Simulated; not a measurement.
Reactions of `[AlH2][SiH]([SiH3])[SiH3]`.

Program: an electronic-structure code. Geometries: PBE0-D4/def2-TZVP. ΔE: electronic, gas phase. CCSD(T)/CBS is the MP2 limit (def2-TZVPP, def2-QZVPP) plus CCSD(T) − MP2 in def2-TZVPP, frozen cores. This one scheme is used for every species. For Ga, Ge outer-core shells are correlated without core-valence functions, which leaves a few kJ/mol of doubt a bond. Scalar relativity is left out up to krypton. Each species was taken in one conformer, which may not be the lowest.

Task: Order these by ΔE at CCSD(T)/CBS, lowest first. (Best estimate.)
A. `[AlH2][SiH]([SiH3])[SiH3]` + `C=CC(=C)CF` → `FC[SiH]([SiH3])[SiH3]` + `C=C[C](=C)[AlH2]`
B. `[AlH2][SiH]([SiH3])[SiH3]` + `F[SiH](F)S` → `F[SiH](F)S[SiH3]` + `[AlH2][SiH2][SiH3]`
C. `[AlH2][SiH]([SiH3])[SiH3]` + `COCN` → `N[SiH]([SiH3])[SiH3]` + `CO[CH2][AlH2]`
D. `[AlH2][SiH]([SiH3])[SiH3]` + `C=C(Cl)OC` → `C=C([SiH3])OC` + `[AlH2][SiH]([SiH3])Cl`
E. `[AlH2][SiH]([SiH3])[SiH3]` + `[SiH3][O][GaH][SH]` → `[AlH2][SiH]([SiH3])O[SiH3]` + `[SiH3][GaH][SH]`
F. `[AlH2][SiH]([SiH3])[SiH3]` + `C[SiH](F)[GeH3]` → `F[SiH]([AlH2])[GeH3]` + `C[SiH]([SiH3])[SiH3]`
G. `[AlH2][SiH]([SiH3])[SiH3]` + `N[SiH]1C[SiH2]1` → `[AlH2][SiH2][SiH3]` + `N[Si@@H]1C[Si@H]1[SiH3]`
H. `[AlH2][SiH]([SiH3])[SiH3]` + `CCN` → `CC[NH][AlH2]` + `[SiH3][SiH2][SiH3]`

Result: D (-30.1 kcal/mol), H (-18.7 kcal/mol), B (-10.6 kcal/mol), C (-7.8 kcal/mol), E (-1.4 kcal/mol), G (+0.8 kcal/mol), A (+5.0 kcal/mol), F (+9.3 kcal/mol).

Largest T1 diagnostic: 0.014, for `[AlH2][SiH]([SiH3])[SiH3]`.

Wall times of runs on species here (6 to 14 atoms): PBE0-D4/def2-TZVPP single point (24 runs), 1.2 to 6.5 s each on 2 to 4 threads, plus one NVIDIA H100 GPU for one of the runs; PBE0-D4/def2-TZVP vibrational analysis (16 runs), 47 s to 4.4 min each on 2 to 4 threads, plus one NVIDIA H100 GPU for one of the runs. They ran on various AMD EPYC, Arm Neoverse and Intel Xeon processors (where recorded). Some hosts and some GPUs were shared, and the program was a development build.
